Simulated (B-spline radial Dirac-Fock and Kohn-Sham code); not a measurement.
Method: ΔSCF Dirac-Fock with Breit, self-energy and vacuum polarisation, finite nucleus, configuration average. Computed with a B-spline atomic structure program. Free neutral atoms.

Question: Order these X-ray lines by photon energy, lowest first.
A. Sm Lα1
B. Nd Lβ7
C. Pr Lβ15
D. Tc Lβ1
E. Ba Lα1
F. Th Mα1

Answer: D (2538.2 eV), F (2998.8 eV), E (4466.7 eV), A (5635.9 eV), C (5845.4 eV), B (6165.0 eV).
